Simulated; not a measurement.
Reactions of `C[N](C)[Y]([OH])[OH]`.

Isolated molecules relaxed with PBE0-D4/def2-TZVP; ΔE leaves out vibrations. CCSD(T)/CBS is the MP2 limit (def2-TZVPP, def2-QZVPP) plus CCSD(T) − MP2 in def2-TZVPP, frozen cores. This one scheme is used for every species. DFT in def2-TZVPP. def2 core potentials past Kr. For Br, Cd, Ga, Ge, Mo, Sn, Y outer-core shells are correlated without core-valence functions, which leaves a few kJ/mol of doubt a bond. Scalar relativity is left out up to krypton. One conformer a species, not always the lowest.

| reaction | CCSD(T)/CBS(def2) (kcal/mol) |
| --- | --- |
| `C[N](C)[Y]([OH])[OH]` + `[F][Ga]([F])[Br]` → `[OH][Y]([OH])[F]` + `C[N](C)[Ga]([F])[Br]` | ? |
| `C[N](C)[Y]([OH])[OH]` + `[O]=[Mo](=[O])([F])[Cl]` → `[OH][Y]([OH])[Cl]` + `C[N](C)[Mo](=[O])(=[O])[F]` | -30.0 |
| `C[N](C)[Y]([OH])[OH]` + `[CH3][Ge][Cl]` → `[CH3][Y]([OH])[OH]` + `C[N](C)[Ge][Cl]` | 2.5 |
| `C[N](C)[Y]([OH])[OH]` + `[OH][Cd][O][SiH3]` → `C[N](C)[Y]([OH])[O][SiH3]` + `[OH][Cd][OH]` | ? |
| `C[N](C)[Y]([OH])[OH]` → `C[O][Y]([NH2])[O]C` | 9.1 |
| `C[N](C)[Y]([OH])[OH]` + HCl → `[OH][Y]([OH])[Cl]` + `CNC` | -34.6 |
| `C[N](C)[Y]([OH])[OH]` + `[NH2][Sn][OH]` → `[NH2][Y]([OH])[OH]` + `C[N](C)[Sn][OH]` | ? |
| `C[N](C)[Y]([OH])[OH]` + CH₃OH → `C[O][Y]([OH])[OH]` + `CNC` | -19.5 |
| `C[N](C)[Y]([OH])[OH]` + `CO[SiH2]C` → `C[O][Y]([OH])[OH]` + `C[SiH2]N(C)C` | -8.8 |
| `C[N](C)[Y]([OH])[OH]` + NH₃ → `[NH2][Y]([OH])[OH]` + `CNC` | -0.4 |

Q: Fill in the missing values. (An estimate is asked.)

A: the program gave: `C[N](C)[Y]([OH])[OH]` + `[F][Ga]([F])[Br]` → `[OH][Y]([OH])[F]` + `C[N](C)[Ga]([F])[Br]`: -28.4 kcal/mol; `C[N](C)[Y]([OH])[OH]` + `[OH][Cd][O][SiH3]` → `C[N](C)[Y]([OH])[O][SiH3]` + `[OH][Cd][OH]`: -2.1 kcal/mol; `C[N](C)[Y]([OH])[OH]` + `[NH2][Sn][OH]` → `[NH2][Y]([OH])[OH]` + `C[N](C)[Sn][OH]`: -2.6 kcal/mol.

Largest T1 diagnostic: 0.024, for `[O]=[Mo](=[O])([F])[Cl]`.

Wall-clock times of runs on species here (2 to 17 atoms): PBE0-D4/def2-TZVPP single point (24 runs), 0.2 to 16 s each on 2 to 4 threads, plus one NVIDIA H100 GPU for 6 of the runs; PBE0-D4/def2-TZVP vibrational analysis (22 runs), 1.5 s to 8.3 min each on 2 to 4 threads, plus one NVIDIA H100 GPU for 4 of the runs. They ran on various AMD EPYC, Arm Neoverse and Intel Xeon processors (where recorded). Some hosts and some GPUs were shared, so the times are rough. The program was a development build.
